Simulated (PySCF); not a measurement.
Intended: C$_{3}$H$_{10}$OSeSi, singlet, geometry from GFN2-xTB, CASSCF(8,6)/STO-3G (PySCF).

The PySCF input:
```python
from pyscf import gto, scf, mcscf
import numpy

mol = gto.M(
    atom='''
Se    0.142920   -0.046795    0.970893
C    -0.763031   -1.242225   -0.339106
C    -1.563252   -2.271628    0.441100
C     0.261635   -1.873064   -1.261324
H    -1.432887   -0.588264   -0.906963
H    -2.101502   -2.921439   -0.247132
H    -0.901775   -2.887692    1.049221
H    -2.285450   -1.788626    1.097548
H     0.875420   -1.104253   -1.726412
H    -0.236129   -2.440487   -2.046702
H     0.911613   -2.545158   -0.704119
O     0.924475    1.078009   -0.234594
Si    0.333639    2.274152   -1.171121
H    -0.619305    1.737078   -2.150467
H     1.589982    2.693120   -1.776939
H    -0.338126    3.296069   -0.369976
''',
    basis='sto-3g',
    charge=0,
    spin=0,
    verbose=4,
)

mf = scf.RHF(mol)
mf.kernel()
mc = mcscf.CASSCF(mf, 58, 8)
mc.fix_spin_(ss=0.0)
mc.kernel()
occ = numpy.linalg.eigvalsh(mc.fcisolver.make_rdm1(mc.ci, mc.ncas, mc.nelecas))[::-1]
ss = mc.fcisolver.spin_square(mc.ci, mc.ncas, mc.nelecas)[0]
print('natural occupations', occ.round(4), ' <S^2>', round(ss, 4))
```

Output, abridged:

```
method = RHF
initial guess = minao
damping factor = 0
level_shift factor = 0
DIIS = <class 'pyscf.scf.diis.CDIIS'>
diis_start_cycle = 1
diis_space = 8
diis_damp = 0
SCF conv_tol = 1e-09
SCF conv_tol_grad = None
SCF max_cycles = 50
direct_scf = True
direct_scf_tol = 1e-13
Set gradient conv threshold to 3.16228e-05
Initial guess from minao.
init E= -2848.00879211463
  HOMO = -0.447616186266836  LUMO = -0.205303965397237  gap/eV = 6.59365
cycle= 1 E= -2850.8947720934  delta_E= -2.89  |g|= 0.54  |ddm|= 4.68
  HOMO = -0.117824364907459  LUMO = 0.369145541786398  gap/eV = 13.25113
cycle= 2 E= -2851.02709499641  delta_E= -0.132  |g|= 0.195  |ddm|= 1.21
  HOMO = -0.207045872796122  LUMO = 0.32743826720433  gap/eV = 14.54405
cycle= 3 E= -2851.04000181884  delta_E= -0.0129  |g|= 0.0419  |ddm|= 0.32
  HOMO = -0.228073939007029  LUMO = 0.318663069033372  gap/eV = 14.87747
cycle= 4 E= -2851.04101364164  delta_E= -0.00101  |g|= 0.00791  |ddm|= 0.0936
  HOMO = -0.227580795972372  LUMO = 0.317815780735805  gap/eV = 14.84100
cycle= 5 E= -2851.0410591328  delta_E= -4.55e-05  |g|= 0.00174  |ddm|= 0.0222
  HOMO = -0.227775459537834  LUMO = 0.317691832091747  gap/eV = 14.84292
cycle= 6 E= -2851.04106141695  delta_E= -2.28e-06  |g|= 0.000461  |ddm|= 0.00479
  HOMO = -0.227850771629847  LUMO = 0.31757377858497  gap/eV = 14.84176
cycle= 7 E= -2851.0410615799  delta_E= -1.63e-07  |g|= 0.000127  |ddm|= 0.00131
  HOMO = -0.227847120406021  LUMO = 0.31757840093005  gap/eV = 14.84178
cycle= 8 E= -2851.04106159537  delta_E= -1.55e-08  |g|= 4.41e-05  |ddm|= 0.000409
  HOMO = -0.227842546208535  LUMO = 0.317579894529349  gap/eV = 14.84170
cycle= 9 E= -2851.04106159741  delta_E= -2.04e-09  |g|= 1.36e-05  |ddm|= 0.00016
  HOMO = -0.227840986317578  LUMO = 0.317582342278981  gap/eV = 14.84172
cycle= 10 E= -2851.04106159766  delta_E= -2.46e-10  |g|= 4.36e-06  |ddm|= 5.91e-05
  HOMO = -0.227841388545918  LUMO = 0.31758192985612  gap/eV = 14.84172
Extra cycle  E= -2851.04106159767  delta_E= -1.82e-11  |g|= 2.41e-06  |ddm|= 1.22e-05
converged SCF energy = -2851.04106159767
Traceback (most recent call last):
  File "input.py", line 33, in <module>
  File "site-packages/pyscf/mcscf/mc1step.py", line 870, in kernel
  File "site-packages/pyscf/mcscf/casci.py", line 878, in check_sanity
AssertionError
```

Q: Why isn't this the intended calculation, and what should change?

A: The active space reaches past the basis. The run stops with an error: `AssertionError`. Mend: 6 orbitals.
```diff
 mf.kernel()
-mc = mcscf.CASSCF(mf, 58, 8)
+mc = mcscf.CASSCF(mf, 6, 8)
 mc.fix_spin_(ss=0.0)
```
The mended run converges to -2851.09253 Eh.
